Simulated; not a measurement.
The same groups moved round the core (azulene boryl). All species are isolated molecules in the gas phase. One relaxed conformer stands for each flexible species; it need not be the lowest. Strings in code marks are SMILES.

Quantity: electronic energy of isomers of C10H9B relative to `Bc1ccc2cccccc1-2`, in kJ/mol. The restricted reference of `Bc1cc2cccccc-2c1`, `Bc1ccc2cccc-2cc1`, `Bc1ccc2cccccc1-2`, `Bc1cccc2cccc-2c1` and `Bc1ccccc2cccc1-2` is unstable towards unrestricted orbitals.

A: `Bc1ccc2cccc-2cc1`
B: `Bc1ccccc2cccc1-2`
C: `Bc1cc2cccccc-2c1`
D: `Bc1cccc2cccc-2c1`

Q: Rank these by electronic energy of isomers of C10H9B relative to `Bc1ccc2cccccc1-2` (lowest first), as frozen-core CCSD(T)/cc-pVDZ // PBE0-D3(BJ)/def2-SVP gives it.

A: D (22.49 kJ/mol), C (24.61 kJ/mol), A (34.69 kJ/mol), B (44.8 kJ/mol)
